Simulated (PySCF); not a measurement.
**Bonding in Ti(NHMe)4**

Ti(NHMe)4, C4H16N4Ti (singlet state).
Geometry (PBE0-D3(BJ)/def2-SVP, Å), atoms numbered from 1 in this order:
```
atom  x, y, z in Å
Ti1   -0.3617   -0.0040   -0.2316
N2    -0.3248   -0.3250    1.6315
C3     0.4648    0.4296    2.5688
H4    -0.8390   -1.0850    2.0693
H5     1.1830   -0.1962    3.1339
H6     1.0617    1.1856    2.0313
H7    -0.1457    0.9759    3.3150
N8     1.4299    0.2049   -0.7964
C9     2.5445   -0.6009   -0.3712
H10    1.7073    0.9670   -1.4102
H11    3.3296   -0.0161    0.1472
H12    2.2004   -1.3714    0.3385
H13    3.0384   -1.1334   -1.2079
N14   -1.3248    1.5683   -0.6334
C15   -1.6877    2.7019    0.1734
H16   -1.7128    1.6231   -1.5746
H17   -2.7819    2.8033    0.3147
H18   -1.2484    2.6046    1.1788
H19   -1.3255    3.6614   -0.2445
N20   -1.1622   -1.4601   -1.1215
C21   -0.6193   -2.5450   -1.8938
H22   -2.1824   -1.4705   -1.1051
H23   -0.9525   -2.5343   -2.9502
H24    0.4796   -2.4799   -1.9076
H25   -0.8808   -3.5400   -1.4836
```

Bond orders from the PBE0/pcSseg-1 (pcSseg-2 on Ti) density (PySCF). Geometry: PBE0-D3(BJ)/def2-SVP; no solvent, vibrations or thermal averaging.

**Question.** Set the Mayer orders of the bonds between heavy atoms beside their lengths.

**Answer.** 
```tsv
bond	length (Å)	Mayer order
Ti1–N2	1.891	0.992
Ti1–N8	1.890	0.995
Ti1–N14	1.887	1.033
Ti1–N20	1.885	1.038
N2–C3	1.439	0.997
N8–C9	1.440	0.996
N14–C15	1.438	0.999
N20–C21	1.438	0.998
```

Bonds between the same two heavy elements. N–Ti: lowest Ti1–N2 and Ti1–N8 (0.992, 1.891 Å), highest Ti1–N20 (1.038, 1.885 Å). C–N: all 4 within 0.02 of one another (0.996 to 0.999). Bonds named together lie within 0.004.

**Question.** And the bonds to hydrogen?

**Answer.** H–N: 0.91 to 0.92 (4 bonds); C–H: 0.96 (12 bonds).

**Question.** Sum the orders of all bonds at each heavy atom with more than one neighbour.

**Answer.** Ti1 4.058, N2 2.909, C3 3.875, N8 2.910, C9 3.876, N14 2.941, C15 3.880, N20 2.945, C21 3.880. Orders between atoms that aren't bonded are not in these sums.

Mayer orders depend on the basis set.

The run behind these numbers computed NMR shieldings as well. Hardware: one thread of an Arm Neoverse V1, no GPU, on a shared host. Cost: 2.5 min wall (grids of density and orbitals included), 1.5 GiB resident at most.
